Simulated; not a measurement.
`CC(C)(C(=O)c1ccccc1)S(C)(=O)=O`. The state is a singlet with charge 0. Geometry PBE0-D4/def2-SVP.

```xyz
29

C    -0.1299   -0.4704   -2.6572
C    -0.4856   -0.0276   -1.2416
C    -0.6523    1.4878   -1.1797
C     0.5261   -0.6297   -0.2425
O     0.9923   -1.7235   -0.4827
C     1.0046    0.1342    0.9456
C     0.1596    0.8413    1.8108
C     0.6925    1.4823    2.9260
C     2.0633    1.4406    3.1762
C     2.9059    0.7264    2.3242
C     2.3764    0.0612    1.2242
S    -2.1535   -0.7042   -0.8288
C    -2.0578   -2.4663   -1.0686
O    -2.3789   -0.4687    0.6009
O    -3.0924   -0.1631   -1.8111
H     0.1060   -1.5408   -2.6972
H    -0.9601   -0.2376   -3.3390
H     0.7612    0.0801   -2.9951
H    -1.3086    1.8169   -1.9967
H    -1.0855    1.8316   -0.2337
H     0.3308    1.9672   -1.2983
H    -0.9181    0.8309    1.6399
H     0.0272    2.0144    3.6098
H     2.4763    1.9574    4.0460
H     3.9788    0.6808    2.5241
H     3.0181   -0.5236    0.5617
H    -3.0189   -2.8379   -0.6883
H    -1.9570   -2.6843   -2.1377
H    -1.2204   -2.8753   -0.4913
```

B3LYP takes the VWN-RPA correlation. The restricted singlet is unstable towards broken spin symmetry in Hartree–Fock (as tested in another run); at HF/STO-3G this wasn't settled.

Q: Estimate the orbital energies around the gap (eV) with HF/STO-3G, PBE-D4/def2-SVP, PBE-D4/def2-TZVP, r2SCAN-D4/def2-TZVP, B3LYP-D4/6-31G.

A: 
```
orbital  HF/STO-3G  PBE-D4/def2-SVP  PBE-D4/def2-TZVP  r2SCAN-D4/def2-TZVP  B3LYP-D4/6-31G
 HOMO−5      -7.88            -7.35             -7.63                -8.00           -8.41
 HOMO−4      -7.82            -6.99             -7.29                -7.62           -8.13
 HOMO−3      -7.74            -6.73             -6.97                -7.26           -7.86
 HOMO−2      -7.47            -6.57             -6.68                -6.88           -7.44
 HOMO−1      -7.28            -6.53             -6.62                -6.81           -7.22
   HOMO      -6.97            -5.92             -6.08                -6.38           -7.16
   LUMO       5.67            -2.68             -2.82                -2.69           -2.03
 LUMO+1       7.11            -1.31             -1.46                -1.28           -0.29
 LUMO+2       7.96            -0.86             -1.01                -0.78            0.04
 LUMO+3      10.21             0.58              0.07                 0.48            1.33
 LUMO+4      11.26             0.80              0.39                 0.95            1.63
 LUMO+5      13.36             1.14              0.69                 1.23            2.12
```

Run times: 5 timed runs behind this (inputs of 29 atoms) needed 2.5 to 42 s of wall time each (median 12 s), on 4 threads of AMD EPYC 7R43. Of these: PBE-D4/def2-SVP single point, 11 s; B3LYP-D4/6-31G single point, 12 s; PBE-D4/def2-TZVP single point, 30 s; r2SCAN-D4/def2-TZVP single point, 42 s. Launch command: `dft run in.yaml --threads 4 --pin off --events-out ev --progress --plain --max-ram 6963MiB`. This isn't a like-for-like benchmark. The hosts were shared with other jobs. The program was a development build.
